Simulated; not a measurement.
Basis sets compared for trans-[Ti(NCS)2(en)2]+ (C₆H₁₆N₆S₂Ti⁺). Total charge 1; doublet. Geometry r2SCAN-D4/def2-SVP. The program on 2 threads of AMD EPYC 7R13 on a shared host and a share (18 GiB) of an NVIDIA H100 80GB HBM3; times are rough, and most runs start from earlier orbitals.

Cartesian coordinates in Å:
```
C -0.5257 0.9605 3.0027
C 0.5093 -0.9496 -3.0090
C 2.0752 -2.1633 0.6381
C 2.7147 -0.8748 1.1214
C -1.9554 1.9371 -1.3354
C -2.8257 1.0950 -0.4211
N -0.3080 0.5957 1.8700
N 0.3094 -0.5969 -1.8692
N 0.6016 -2.0379 0.7269
N 2.2103 0.2544 0.3057
N -0.5907 2.0225 -0.7651
N -2.2125 -0.2445 -0.2639
S -0.8086 1.4366 4.4816
S 0.7700 -1.4106 -4.4966
Ti 0.0022 -0.0014 0.0009
H 0.3036 -2.1277 1.7031
H 0.1569 -2.8058 0.2185
H 2.4574 -3.0202 1.2183
H 2.3303 -2.3397 -0.4200
H 2.4308 -0.6804 2.1690
H 3.8142 -0.9577 1.0858
H 2.6614 0.2473 -0.6142
H 2.4670 1.1415 0.7451
H -0.5844 2.6754 0.0244
H 0.0527 2.4065 -1.4611
H -2.4089 2.9317 -1.4845
H -1.8722 1.4593 -2.3256
H -2.8808 1.5548 0.5795
H -3.8539 1.0399 -0.8173
H -2.3718 -0.8008 -1.1094
H -2.6683 -0.7471 0.5013
```

Single mean-field runs in def2-TZVP are fitted with def2-universal-jkfit.

| level | functions | energy (Eh) | HOMO (eV) | LUMO (eV) | wall time |
| --- | --- | --- | --- | --- | --- |
| PBE-D4/def2-SVP | 315 | -2210.6586 | -6.76 | -6.24 | 3.6 s |
| PBE0-D4/def2-SVP | 315 | -2210.7772 | -9.34 | -5.45 | 4.7 s |

(1) Estimate the rows for PBE-D4/def2-TZVP (with forces), PBE0-D4/def2-TZVP.

Answers

(1) 
| level | functions | energy (Eh) | HOMO (eV) | LUMO (eV) | wall time |
| --- | --- | --- | --- | --- | --- |
| PBE-D4/def2-TZVP (with forces) | 587 | -2211.6654 | -6.88 | -6.35 | 7.5 s |
| PBE0-D4/def2-TZVP | 587 | -2211.7736 | -9.31 | -5.47 | 10 s |
